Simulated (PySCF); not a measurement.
An unknown shows these calculated signals:

¹H NMR (400 MHz, computed): δ 3.98 (t, 3H), 2.44 (q, 2H), 2.24 (q, 2H), 1.06 (t, 3H).

¹³C{¹H} NMR (computed): δ 213.6 (C), 39.0 (CH2), 31.1 (CH2), 10.0 (CH3).

PySCF 2.14.0 with density-fitted response routines calculation with shieldings: GIAO PBE0/pcSseg-1 and coordinates at the GFN2-xTB level; one conformer, one averaged value for each set of equivalent atoms, no solvent model, non-relativistic Hamiltonian.

Scale: TMS for ¹H, ¹³C (reference shieldings calculated alike).

Task: Which of these does the molecule contain: a three-membered ring, a vinyl group CH=CH2, a CH3CH2 unit, a ketone, a Si–H bond, an aldehyde?

Result: 
- A three-membered ring: no.
- A vinyl group CH=CH2: no.
- A CH3CH2 unit: yes (δC 10.0, 39.0; δH 1.06 (t), 2.44 (q)).
- A ketone: yes (δC 213.6).
- A Si–H bond: yes (δH 3.98 (t)).
- An aldehyde: no.

The data belong to `CCC(=O)C[SiH3]`, C4H10OSi; they needn't prove each group on their own.

Carbon signals by region: 1 in the far downfield region (above 160 ppm), 3 below 50 ppm. Above 160 ppm: 213.6, ketone carbonyl carbon.

Shifts are as computed. Against solution values, carbons near 30 ppm lie about +3 ppm off and those near 130 ppm about +5 ppm. Of 1211 compounds with measured shifts, 218 miss one by over three times the rms of a fit or turn the order of signals round; such compounds aren't used in these exercises. No couplings were computed; multiplicities are counted from neighbouring protons, with m where these are inequivalent, close in shift, in a saturated or five-membered ring or joined by F or P, and br s for small geminal =CH2 splittings.

Timing: the PBE0/pcSseg-1 NMR shielding run behind this (16 atoms in its input) took 16 s on one thread of Intel Xeon 6975P-C, with a peak memory of 0.73 GiB. The host was shared with other jobs, which can slow a run.
